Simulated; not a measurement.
Species: C4H5GeO, charge 0, multiplicity 2. It need not be the lowest isomer of its formula. 
Structure (B3LYP-D3(BJ)/def2-TZVP minimum search):
SMILES: [GeH3][c]1c[c]co1
```xyz
11

Ge     1.5016    -0.0882     0.0458
C     -0.4242     0.1533    -0.0391
C     -1.2000     1.2537    -0.2780
C     -2.5312     0.7765    -0.2053
C     -2.5301    -0.5419     0.0637
O     -1.2244    -0.9472     0.1706
H      1.9547    -1.0987    -1.0196
H      1.9092    -0.5975     1.4372
H      2.1291     1.2867    -0.2231
H     -0.8528     2.2530    -0.4754
H     -3.2843    -1.2938     0.2031
```
Charge 0, spin multiplicity 2.

Wanted: atomisation energy (electronic, to ground-state atoms), in kcal/mol. Correlated levels leave the core frozen unless marked. Open shells are spin-unrestricted. No spin-orbit coupling. The frozen core is the preceding noble-gas configuration, with the filled d and f shells of earlier blocks. No relativistic terms. The coupled-cluster limit lacks core correlation, which all-electron functionals hold. CBS(X,Y): correlation extrapolated as X^-3; Hartree-Fock from the larger set. [CCSD(T)-MP2]/basis is that difference in the basis named.

```
level                                                     program  atomisation energy (kcal/mol)
-------------------------------------------------  --------------  -----------------------------
HF/STO-3G                                                 unnamed                          930.7
HF/cc-pVQZ                                                unnamed                          740.5
PBE-D3(BJ)/def2-TZVPD                             unnamed + dftd3                         1089.1
BLYP-D3(BJ)/def2-TZVPD                            unnamed + dftd3                         1049.2
BLYP-D4/def2-TZVPD                                unnamed + dftd4                         1050.2
B97M-V/def2-TZVPD                                         unnamed                         1055.8
B3LYP-D4/def2-TZVPD                               unnamed + dftd4                         1046.3
PBE0/6-31G*                                               unnamed                         1054.3
PBE0-D3(BJ)/def2-TZVPD                            unnamed + dftd3                         1062.2
HSE06-D3(BJ)/def2-TZVPD                           unnamed + dftd3                         1062.4
HSE06/def2-TZVPD                                          unnamed                         1058.2
CAM-B3LYP-D3(BJ)/def2-TZVPD                       unnamed + dftd3                         1050.9
LC-wPBE/def2-TZVPD                                        unnamed                         1053.0
B2PLYP-D3(BJ)/def2-TZVPD                          unnamed + dftd3                         1039.0
RPA@PBE/cc-pVQZ                                           unnamed                          972.0
MP2/6-31G                                                 unnamed                          874.1
MP2/CBS(cc-pVTZ,cc-pVQZ)                                  unnamed                         1058.1
CCSD(T)/STO-3G                                            unnamed                         1099.1
RI-MP2/CBS(cc-pVTZ,cc-pVQZ)+[CCSD(T)-MP2]/cc-pVDZ         unnamed                         1042.3
RI-MP2/CBS(cc-pVTZ,cc-pVQZ)+[CCSD(T)-MP2]/cc-pVQZ         unnamed                         1042.9
CCSD(T)/CBS(cc-pVTZ,cc-pVQZ)                              unnamed                         1043.0
```

The UHF reference is spin-contaminated (<S^2> 0.35 over the pure value in the largest basis).
